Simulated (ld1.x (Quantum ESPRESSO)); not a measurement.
## Logarithmic derivatives: F, TM

- Element: F
- Generator: ld1.x (Quantum ESPRESSO) 7.5
- Type: norm-conserving Troullier–Martins (Kleinman–Bylander form)
- Functional: PBEsol
- Relativity: scalar-relativistic
- Frozen core: [He]
- Valence charge: 7
- Reference configuration: 2s2 2p5
- Partial waves: 2p (bound): rc 1.50 bohr; 2s (bound): rc 0.85 bohr
- Local potential: the s channel
- Core correction: none

The phase is arctan(r·u′/u) with u = r·R(r), unwrapped; energies in Ry, scanned from -4 to 5 Ry. A pole is an energy at which the radial function vanishes at the test radius. The pseudo phase is shifted by a multiple of π to meet the all-electron one at the reference energy, and phase errors are pseudo minus all-electron; the curves can meet again beyond the range given. Levels narrower than the energy grid can be missing from the lists of poles.

| channel | radius (bohr) | reference energy (Ry) | poles, all-electron | poles, pseudo | unbroken range about the reference energy with phases within 0.05 rad | phase error 1 Ry above the reference energy (rad) |
| --- | --- | --- | --- | --- | --- | --- |
| s | 1.64 | -2.18 | -1.30 | -1.30 | below 4.3 | -0.000 |
| p | 1.64 | -0.81 | 0.11 | 0.12 | below 3.3 | +0.003 |

Phases in the s channel:

```
E (Ry)  all-electron  pseudo
 -4.00         1.101   1.101
 -3.76         1.048   1.048
 -3.52         0.972   0.971
 -3.28         0.853   0.853
 -3.04         0.650   0.649
 -2.80         0.268   0.268
 -2.56        -0.349  -0.349
 -2.32        -0.901  -0.902
 -2.08        -1.212  -1.212
 -1.84        -1.382  -1.382
 -1.60        -1.486  -1.486
 -1.36        -1.556  -1.556
 -1.12        -1.608  -1.608
 -0.88        -1.648  -1.648
 -0.64        -1.681  -1.682
 -0.40        -1.710  -1.710
 -0.16        -1.736  -1.736
  0.08        -1.759  -1.760
  0.32        -1.782  -1.783
  0.56        -1.804  -1.806
  0.80        -1.827  -1.828
  1.04        -1.850  -1.852
  1.28        -1.874  -1.876
  1.52        -1.899  -1.902
  1.76        -1.927  -1.930
  2.00        -1.958  -1.962
  2.24        -1.992  -1.997
  2.48        -2.031  -2.037
  2.72        -2.075  -2.084
  2.96        -2.128  -2.139
  3.20        -2.191  -2.205
  3.44        -2.267  -2.285
  3.68        -2.361  -2.385
  3.92        -2.477  -2.509
  4.16        -2.620  -2.663
  4.40        -2.796  -2.851
  4.64        -3.002  -3.068
  4.88        -3.226  -3.298
```

Run time: the calculation behind this took 0.78 s of wall time on one thread (processor not recorded).
